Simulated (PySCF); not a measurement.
What settings do to a single point of [Dy(C4H4)2]−

The sound run of [Dy(C4H4)2]− (singlet in the valence; each metal's 4f electrons, 9 of them, lie in its core potential, out of spins and levels) uses PySCF 2.14.0, RKS r2SCAN, Dy lcecp-1-SVP with ECP55, C def2-SVP, H def2-SVP; non-relativistic Hamiltonian with scalar-relativistic core potentials where named; density fitting; no spin-orbit coupling, grid (50, 194), threshold 1e-8 Eh and 55 cycles, at the relaxed geometry:

```xyz
17

Dy   -0.0105    0.7325   -0.0066
C     1.0139    0.2509    2.3101
C    -0.2535    0.9879    2.4662
C    -0.9739   -0.2579    2.0780
C     0.3056   -0.9448    1.9448
H     2.0748    0.5240    2.3859
H    -0.5375    1.7615    3.1900
H    -1.9855   -0.6150    2.2948
H     0.6076   -1.9185    1.5382
C     0.9884   -0.2921   -2.0552
C    -0.2828   -0.9959   -1.9273
C    -1.0036    0.1807   -2.3269
C     0.2539    0.9349   -2.4804
H     2.0067   -0.6398   -2.2580
H    -0.5765   -1.9679   -1.5097
H    -2.0678    0.4342   -2.4234
H     0.5364    1.6932   -3.2206
```

There Dy1 has a Mulliken charge of 0.54 e and the dipole about the centre of mass is 3.81 D. Each run below changes one thing and starts from free metal ions and neutral atoms unless it says otherwise; with 55 cycles, smearing, a level shift and second-order steps follow where DIIS fails, and their cycles count. Energy shifts count from the sound run. On f atoms grids over 110 angular points are at least (60, 302).

```
                                change        outcome  cycles  energy shift (eV)  largest force component (eV/Å)  charge on Dy1 (e)  dipole about the centre of mass (D)
                all coordinates × 1.12      converged      14               6.32                            3.10               0.64                                 4.03
C2 put 0.8 Å from Dy1, limit 82 cycles  not converged      82                  –                               –                  –                                    –
                       threshold 1e-05      converged       8             0.0001                            0.02               0.54                                 3.79
```

Q: How does the run with this change end: grid (30, 86)?

A: outcome converged, cycles 11, energy shift (eV) -0.14, largest force component (eV/Å) 0.07, charge on Dy1 (e) 0.55, dipole about the centre of mass (D) 3.79.

Forces carry noise of the integration grid, about 0.01 to 0.03 eV/Å.

No frequency check is given that shows the relaxed geometry to be a minimum. An lcecp potential fixes the number of 4f electrons, so in runs with it no electron can move into or out of that shell.

Run times: 6 timed runs behind this (inputs of 17 atoms; 1 unconverged or failed) lasted 8.9 s to 12 min of wall time each (median 24 s), on 4 threads of Arm Neoverse V2. The hosts were shared with other jobs, which can slow a run.
